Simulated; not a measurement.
cis-Mn(MeOH)2(tfac)2 (C₁₂H₁₆F₆MnO₆). The state is a sextet with charge 0. Geometry PBE-D4/def2-SVP; atoms count from 1.

```xyz
41

C     3.0555   -0.7255    1.8606
C     2.1452    0.0614   -3.1991
C    -0.8407    1.6192    1.2392
C    -2.1359    1.7908    1.9986
C    -0.3574    2.7025    0.4375
C     0.7731    2.5981   -0.3769
C     1.2256    3.8240   -1.1899
C    -0.6731   -2.7684    0.9074
C    -0.7109   -3.8155    1.9987
C    -1.9004   -2.3751    0.2913
C    -2.0038   -1.4041   -0.7133
C    -3.4084   -1.0170   -1.2161
F     2.4994    4.1518   -0.8766
F     0.4574    4.9170   -0.9919
F     1.1960    3.5409   -2.5190
F    -3.7066    0.2444   -0.8032
F    -4.3880   -1.8319   -0.7647
F    -3.4543   -1.0220   -2.5634
Mn    0.7879   -0.4332   -0.2663
O     2.9091   -0.4221    0.4700
O     1.3290   -0.8016   -2.4024
O    -0.2644    0.4892    1.3217
O     1.5128    1.5682   -0.5634
O     0.4694   -2.2873    0.6216
O    -1.0680   -0.7357   -1.2681
H     2.9877    0.5492    0.3326
H     4.1096   -0.6008    2.1895
H     2.7540   -1.7814    1.9909
H     2.3909   -0.0938    2.4898
H     0.4039   -0.7970   -2.7307
H     2.1843   -0.2924   -4.2516
H     3.1671    0.0172   -2.7777
H     1.7990    1.1148   -3.1610
H    -2.0936    1.2212    2.9466
H    -2.9503    1.3504    1.3839
H    -2.3861    2.8502    2.1947
H    -0.9020    3.6545    0.4529
H    -0.5231   -3.3174    2.9728
H     0.1124   -4.5398    1.8453
H    -1.6767   -4.3487    2.0568
H    -2.8257   -2.8543    0.6331
```

Single mean-field runs in def2-TZVP are fitted with def2-universal-jkfit. No other spin state of charge 0 was run.

Problem. Estimate the Mulliken populations of the heavy atoms from the PBE0/def2-TZVP orbitals of the program.

Solution. 
| atom | charge (e) | spin (α − β) | d electrons |
| --- | --- | --- | --- |
| C1 | -0.22 | 0.00 | – |
| C2 | -0.20 | 0.00 | – |
| C3 | 0.41 | 0.02 | – |
| C4 | -0.39 | 0.00 | – |
| C5 | -0.42 | 0.00 | – |
| C6 | 0.30 | 0.01 | – |
| C7 | 0.45 | 0.00 | – |
| C8 | 0.45 | 0.02 | – |
| C9 | -0.41 | 0.00 | – |
| C10 | -0.43 | 0.00 | – |
| C11 | 0.31 | 0.01 | – |
| C12 | 0.45 | 0.00 | – |
| F13 | -0.16 | 0.00 | – |
| F14 | -0.16 | 0.00 | – |
| F15 | -0.16 | 0.00 | – |
| F16 | -0.16 | 0.00 | – |
| F17 | -0.16 | 0.00 | – |
| F18 | -0.15 | 0.00 | – |
| Mn19 | 0.89 | 4.90 | 5.33 |
| O20 | -0.43 | 0.00 | – |
| O21 | -0.45 | 0.00 | – |
| O22 | -0.47 | 0.00 | – |
| O23 | -0.57 | 0.00 | – |
| O24 | -0.47 | 0.00 | – |
| O25 | -0.54 | 0.00 | – |
Mulliken values and Mayer orders depend strongly on the basis.

Problem. Where does the spin sit?

Solution. Summed by element: C 0.08, F 0.00, Mn 4.90, O 0.01, H 0.01, of 5 unpaired in all. Largest on single atoms: Mn19 4.90, C3 0.02, C8 0.02.

Problem. And the Mayer bond orders between bonded heavy atoms (over 0.3)?

Solution. Mn19–O22 0.33 (2.12 Å); Mn19–O24 0.38 (2.08 Å); Mn19–O25 0.30 (2.13 Å); C1–O20 0.93 (1.43 Å); C2–O21 0.94 (1.43 Å); C3–C4 0.99 (1.51 Å); C3–C5 1.22 (1.43 Å); C3–O22 1.51 (1.27 Å); C5–C6 1.46 (1.40 Å); C6–C7 1.02 (1.54 Å); C6–O23 1.39 (1.28 Å); C7–F13 1.15 (1.35 Å); C7–F14 1.14 (1.35 Å); C7–F15 1.12 (1.36 Å); C8–C9 0.98 (1.51 Å); C8–C10 1.25 (1.43 Å); C8–O24 1.47 (1.27 Å); C10–C11 1.44 (1.40 Å); C11–C12 1.02 (1.54 Å); C11–O25 1.40 (1.28 Å); C12–F16 1.12 (1.36 Å); C12–F17 1.14 (1.35 Å); C12–F18 1.16 (1.35 Å).
